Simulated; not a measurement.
Species: the bohrium ion Bh8+. Configuration: [Rn] 5f13.

Calculated with a radial shooting solver on a logarithmic mesh with Libxc functionals: Dirac Kohn-Sham, BLYP, spin-unpolarised, spherical densities, finite nucleus; open shells fill j = l - 1/2 first; Fermi nuclear charge, rms radius 5.97 fm (estimated from 0.836 A^(1/3) + 0.57 fm).

Energy parts (eV):
| part | energy |
|---|---|
| total | -1136876.82 |
| kinetic | 1547059.64 |
| electron-nucleus | -3067239.68 |
| Hartree | 400673.32 |
| exchange-correlation | -17370.11 |

Orbitals (lengths in bohr, moments of r in powers of bohr; <r^-3> diverges for s and p1/2; r(90%) holds 90 % of the orbital's charge):
\begin{tabular}{lrrrr}
orbital & occ. & eigenvalue (eV) & r(90%) & <r^-3> \\ \hline
1s1/2 & 2 & -169371.8 & 0.0202 & - \\
2s1/2 & 2 & -33749.16 & 0.0706 & - \\
2p1/2 & 2 & -32810.27 & 0.0600 & - \\
2p3/2 & 4 & -24418.15 & 0.0767 & 62100 \\
3s1/2 & 2 & -9000.336 & 0.172 & - \\
3p1/2 & 2 & -8548.610 & 0.164 & - \\
3p3/2 & 4 & -6541.026 & 0.195 & 16500 \\
3d3/2 & 4 & -5832.108 & 0.173 & 2981 \\
3d5/2 & 6 & -5469.707 & 0.181 & 2064 \\
4s1/2 & 2 & -2577.240 & 0.357 & - \\
4p1/2 & 2 & -2360.122 & 0.355 & - \\
4p3/2 & 4 & -1798.830 & 0.412 & 4728 \\
4d3/2 & 4 & -1459.042 & 0.411 & 827.7 \\
4d5/2 & 6 & -1364.126 & 0.426 & 553.7 \\
4f5/2 & 6 & -916.9432 & 0.412 & 148.1 \\
4f7/2 & 8 & -889.5746 & 0.419 & 135.3 \\
5s1/2 & 2 & -715.3814 & 0.700 & - \\
5p1/2 & 2 & -621.1420 & 0.720 & - \\
5p3/2 & 4 & -466.2406 & 0.837 & 1297 \\
5d3/2 & 4 & -328.4687 & 0.913 & 201.5 \\
5d5/2 & 6 & -305.9030 & 0.950 & 131.9 \\
6s1/2 & 2 & -203.0588 & 1.45 & - \\
6p1/2 & 2 & -170.6279 & 1.56 & - \\
5f5/2 & 6 & -146.9142 & 1.21 & 24.28 \\
5f7/2 & 7 & -142.5934 & 1.23 & 21.77 \\
6p3/2 & 4 & -138.9050 & 1.83 & 259.3 \\
\end{tabular}

The highest occupied level is 6p3/2 at -138.90 eV. The electron density at the nucleus is 2.245e+07 e/bohr^3. The density falls to 0.001 e/bohr^3 at r = 2.63 bohr.

The calculation behind this needed 0.2 s of wall time on one thread (processor not recorded).
